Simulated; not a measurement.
Consider the formal exchange of groups at the Si–Si bond: `F[Si](F)([SiH3])Cl` + `C=CCC` → `CC/C=C/[SiH3]` + `F[SiH](F)Cl`.

Computed with an electronic-structure code on PBE0-D4/def2-TZVP structures; ΔE is electronic, products minus reactants. CBS: MP2 limit from def2 TZ/QZ plus the TZ coupled-cluster correction, frozen cores. DFT in def2-TZVPP. B3LYP here is the variant with VWN-RPA as its local correlation; programs differ in this. One conformer a species, not always the lowest.

```json
{"level": "PBE-D4", "ΔE (kcal/mol)": "1.3", "difference from CCSD(T)/CBS": "3.5"}
{"level": "r2SCAN-D4", "ΔE (kcal/mol)": "-1.0", "difference from CCSD(T)/CBS": "1.2"}
{"level": "PBE0-D4", "ΔE (kcal/mol)": "0.2", "difference from CCSD(T)/CBS": "2.4"}
{"level": "B3LYP-D4", "ΔE (kcal/mol)": "-0.8", "difference from CCSD(T)/CBS": "1.4"}
{"level": "ωB97X-V", "ΔE (kcal/mol)": "-1.2", "difference from CCSD(T)/CBS": "1.0"}
{"level": "ωB97M-V", "ΔE (kcal/mol)": "-2.4", "difference from CCSD(T)/CBS": "-0.2"}
{"level": "B2PLYP", "ΔE (kcal/mol)": "-2.4", "difference from CCSD(T)/CBS": "-0.2"}
{"level": "PBE", "ΔE (kcal/mol)": "1.2", "difference from CCSD(T)/CBS": "3.4"}
{"level": "r2SCAN", "ΔE (kcal/mol)": "-0.9", "difference from CCSD(T)/CBS": "1.3"}
{"level": "PBE0", "ΔE (kcal/mol)": "0.1", "difference from CCSD(T)/CBS": "2.3"}
{"level": "B3LYP", "ΔE (kcal/mol)": "-1.1", "difference from CCSD(T)/CBS": "1.1"}
{"level": "HF/def2-TZVPP", "ΔE (kcal/mol)": "-3.9", "difference from CCSD(T)/CBS": "-1.7"}
{"level": "MP2/def2-TZVPP", "ΔE (kcal/mol)": "-4.4", "difference from CCSD(T)/CBS": "-2.2"}
{"level": "SCS-MP2/def2-TZVPP", "ΔE (kcal/mol)": "-4.3", "difference from CCSD(T)/CBS": "-2.1"}
{"level": "CCSD/def2-TZVPP", "ΔE (kcal/mol)": "-2.7", "difference from CCSD(T)/CBS": "-0.5"}
{"level": "CCSD(T)/def2-TZVPP", "ΔE (kcal/mol)": "-2.6", "difference from CCSD(T)/CBS": "-0.4"}
{"level": "HF/def2-QZVPP", "ΔE (kcal/mol)": "-4.1", "difference from CCSD(T)/CBS": "-1.9"}
{"level": "MP2/def2-QZVPP", "ΔE (kcal/mol)": "-4.2", "difference from CCSD(T)/CBS": "-2.0"}
{"level": "SCS-MP2/def2-QZVPP", "ΔE (kcal/mol)": "-4.2", "difference from CCSD(T)/CBS": "-2.0"}
{"level": "HF/CBS(def2)", "ΔE (kcal/mol)": "-4.1", "difference from CCSD(T)/CBS": "-1.9"}
{"level": "MP2/CBS(def2)", "ΔE (kcal/mol)": "-4.0", "difference from CCSD(T)/CBS": "-1.8"}
{"level": "CCSD/CBS(def2)", "ΔE (kcal/mol)": "-2.3", "difference from CCSD(T)/CBS": "-0.1"}
{"level": "CCSD(T)/CBS", "ΔE (kcal/mol)": "-2.2", "difference from CCSD(T)/CBS": "0"}
```

Largest T1 diagnostic among the species: 0.012.

From PBE to PBE0 (25 % exact exchange), in def2-TZVPP and without D4, ΔE moves by −1.1 kcal/mol.

CCSD(T)/CBS has its own doubt, a few kJ/mol and more with outer-core shells, so smaller differences from it don't rank the levels.

Wall-clock times of runs on species here (5 to 15 atoms): PBE-D4/def2-TZVPP single point (4 runs), 1.9 to 3.8 s each; B3LYP-D4/def2-TZVPP single point (4 runs), 3 to 7.5 s each; B97M-V/def2-TZVPP single point (3 runs), 5.5 to 10 s each; wB97M-V/def2-TZVPP single point (4 runs), 7 to 17 s each; PBE0-D4/def2-TZVP relaxation (4 runs), 19 to 46 s each; PBE0-D4/def2-TZVP vibrational analysis (3 runs), 52 s to 1.8 min each. They ran on 2 to 4 threads of Arm Neoverse V1 (where recorded). Some hosts were shared with other jobs. The program was a development build.
